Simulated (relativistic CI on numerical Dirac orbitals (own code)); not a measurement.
Cubic crystal-field splitting of Lr⁴⁺ by operator equivalents

Problem. Lr⁴⁺ (5f13) sits in a cubic field with the Wybourne parameters B⁴₀ = -8880 and B⁶₀ = -830 cm⁻¹. Find the levels of its ground J multiplet, neglecting the mixing with the other J.

Working.
1. One f hole has the ground level ²F7/2 with g_J = 8/7 and the Stevens factors β = −2/1155 and γ = 4/27027.
2. Stevens form: B₄ = β B⁴₀/8 = 1.9221 and B₆ = γ B⁶₀/16 = -0.00768 cm⁻¹, in H = B₄(O₄⁰ + 5O₄⁴) + B₆(O₆⁰ − 21O₆⁴).
3. For J = 7/2 the eigenvalues are E(Γ6) = 840B₄ − 25200B₆ = 1808.0, E(Γ7) = −1080B₄ − 15120B₆ = -1959.8 and E(Γ8) = 120B₄ + 20160B₆ = 75.9 cm⁻¹.
4. Order and energies above the lowest: Γ7 0.0, Γ8 2035.6, Γ6 3767.8 cm⁻¹. A Γ7 ground doublet has the isotropic |g| = 3.429.

Check. Diagonalising spin-orbit coupling (free-ion gap 20568 cm⁻¹, from a Dirac-Coulomb-Breit calculation) and field together in all 14 states gives Γ7 0.0, Γ8 1999.2, Γ6 3809.2 cm⁻¹, with |g| = 3.479. The other multiplet starts at 20919 cm⁻¹; the differences from the hand values come from J mixing and grow with the ratio of the field to that gap.
